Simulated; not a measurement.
Fr III, 85 electrons, occupied as [Hg] 6p5. Method: Dirac Kohn-Sham, LDA (Slater exchange, Perdew-Wang correlation), spin-unpolarised, spherical densities, point nucleus; open shells are shared between the two j in proportion to 2j + 1; speed of light set to 171.295 atomic units (1.25 times the physical value, a model run); computed with a radial shooting solver on a logarithmic mesh with Libxc functionals.

Radial electron density D(r) = 4 pi r^2 rho(r):

r (bohr),D(r) (e/bohr)
0.0009027,9.151
0.001214,14.43
0.001645,22.60
0.002211,34.08
0.002973,49.70
0.00403,69.83
0.005418,91.48
0.007284,110.8
0.009872,122.0
0.01327,120.7
0.01784,112.5
0.02418,113.8
0.03251,136.1
0.04371,161.4
0.05924,155.5
0.07965,134.2
0.1071,146.3
0.1451,152.0
0.1951,107.2
0.2623,99.23
0.3556,107.0
0.478,61.87
0.6427,34.60
0.871,27.95
1.171,14.97
1.574,7.598
2.134,4.433
2.869,1.626
3.857,0.2670
5.227,0.01425
7.028,0.0002142

D(r) has 4 maxima, at r = 0.0110, 0.0485, 0.130, 0.323 bohr, and minima at 0.0206, 0.0842, 0.233 bohr, inside which lie 1.99, 11.15, 30.36 electrons.

Timing: the calculation behind this took 0.2 s of wall time on one thread (processor not recorded).
